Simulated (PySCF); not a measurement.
Al(H)2(F)(HNMe2) (C2H9AlFN), SMILES CNC.[F][AlH2] (of its parts, which are bonded in the computed structure), neutral, multiplicity 1.

The structure is a stationary point at PBE0-D3(BJ)/def2-SVP.

Computed with PySCF with PBE0-D3(BJ)/def2-SVP.

Frequencies are harmonic and unscaled.

Computed harmonic wavenumbers and intensities:
```
mode  ν (cm⁻¹)  IR (km/mol)  Raman (Å⁴/amu)  depolarisation  moving atoms (share of kinetic energy)
----  --------  -----------  --------------  --------------  --------------------------------------
1           63          0.1             0.3            0.75         F 32 %, H 26 %, C 25 %, Al 16 %
2          143          5.1             0.3            0.68                  F 44 %, C 26 %, H 18 %
3          203          3.6             0.6            0.74                  H 71 %, C 11 %, N 10 %
4          229          2.0             0.1            0.19                          H 76 %, C 10 %
5          240          4.8             0.3            0.62           H 38 %, C 29 %, F 16 %, N 9 %
6          275          1.3             0.2            0.21                 H 61 %, Al 19 %, C 16 %
7          378          6.0             1.6            0.75          H 48 %, C 23 %, N 18 %, Al 9 %
8          463         22.3             3.1            0.18         H 32 %, N 31 %, Al 19 %, C 18 %
9          538         13.2             8.7            0.74                          H 77 %, N 17 %
10         576        120.1             5.8            0.73                         H 75 %, Al 15 %
11         731        317.3             5.4            0.73                          H 80 %, F 12 %
12         755        178.8            10.1            0.75                          H 73 %, F 19 %
13         816        239.1             5.8            0.34                 Al 37 %, H 32 %, F 30 %
14         951         25.6             7.1            0.43                  C 49 %, H 28 %, N 23 %
15        1020         67.2             6.3            0.68                                  H 94 %
16        1037         15.1             0.2            0.67                          H 84 %, C 14 %
17        1091          0.5             7.2            0.75                          H 73 %, C 24 %
18        1182         26.4             1.1            0.73                  N 43 %, C 32 %, H 26 %
19        1245         10.1             0.6            0.23                  H 53 %, N 25 %, C 22 %
20        1267          7.8             0.8            0.44                  H 64 %, C 21 %, N 15 %
21        1420          3.1             2.6            0.73                          H 86 %, C 13 %
22        1433          1.7             0.8            0.73                          H 84 %, C 10 %
23        1450          1.9             4.2            0.59                          H 82 %, C 17 %
24        1470          5.3            14.5            0.75                                  H 97 %
25        1480         23.6            12.4            0.75                                  H 96 %
26        1486         20.0            11.8            0.75                                  H 93 %
27        1488         26.3             9.8            0.74                                  H 96 %
28        1885        332.3            24.1            0.72                                  H 95 %
29        1895        105.0           165.1            0.07                                  H 98 %
30        3054         13.0             4.6            0.52                                  H 97 %
31        3055         34.6           243.5            0.04                                  H 97 %
32        3155         14.7            84.9            0.71                           H 91 %, C 9 %
33        3158          2.0            22.2            0.74                          H 90 %, C 10 %
34        3182          1.9            42.8            0.74                          H 90 %, C 10 %
35        3196          0.1            43.1            0.70                          H 90 %, C 10 %
36        3522         28.6            52.8            0.22                                  H 93 %
```
